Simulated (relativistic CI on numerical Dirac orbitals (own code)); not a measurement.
## Sensitivity of the levels of Cm LXXVIII to α and to the nuclear radius

Calculated at this level of theory: Dirac-Coulomb-Breit CI, separate exchange-only KLI orbitals for each configuration, derivatives by finite differences, unscaled Slater integrals, QED left out (own radial code, finite nucleus).

Configurations in the expansion (outside the closed core [Ne]): 3s2 3p6 3d, 3s2 3p5 3d2, 3s2 3p4 3d3, 3s 3p6 3d2, 3p6 3d3, 3s 3p5 3d3, 3s2 3p6 4s, 3s2 3p6 4p. Levels of other configurations are missing.

With x = (α/α₀)² − 1 an excitation energy changes as ω = ω₀ + qx; K = 2q/ω₀ is the relative enhancement. Terms are leading LS components, so labels can repeat. The field-shift factor is F = δν/δ⟨r²⟩ for the transition from the lowest level.

Lowest level 3s2 3p6 3d 2D_3/2.

| Level | ω₀ (cm⁻¹) | q (cm⁻¹) | K | F (GHz/fm²) |
| --- | --- | --- | --- | --- |
| 3s2 3p6 3d 2D_5/2 | 2086801 | 2.163e+06 | 2.07 | 188 |
| 3s2 3p5 3d2 4D°_3/2 | 2965353 | 291700 | 0.197 | 124 |
| 3s2 3p5 3d2 4D°_1/2 | 3017353 | 322500 | 0.214 | 127 |
| 3s2 3p5 3d2 4F°_5/2 | 3046065 | 286300 | 0.188 | 130 |
| 3s2 3p5 3d2 2G°_7/2 | 3059074 | 264700 | 0.173 | 133 |
| 3s2 3p5 3d2 2P°_3/2 | 3347756 | 323200 | 0.193 | 135 |
| 3s2 3p5 3d2 4D°_5/2 | 4976389 | 2.44e+06 | 0.98 | 315 |
| 3s2 3p5 3d2 4G°_9/2 | 5019950 | 2.41e+06 | 0.96 | 334 |
| 3s2 3p5 3d2 4F°_7/2 | 5065107 | 2.43e+06 | 0.959 | 328 |
| 3s2 3p5 3d2 4D°_3/2 | 5112111 | 2.451e+06 | 0.959 | 310 |
| 3s2 3p5 3d2 4P°_5/2 | 5129358 | 2.437e+06 | 0.95 | 319 |
| 3s2 3p5 3d2 2H°_11/2 | 5139001 | 2.392e+06 | 0.931 | 338 |
| 3s2 3p5 3d2 2G°_7/2 | 5155164 | 2.422e+06 | 0.939 | 318 |

At this charge energies of transitions that change n are usually good to better than 1 %, and those within a shell (Δn = 0) to a few per cent.
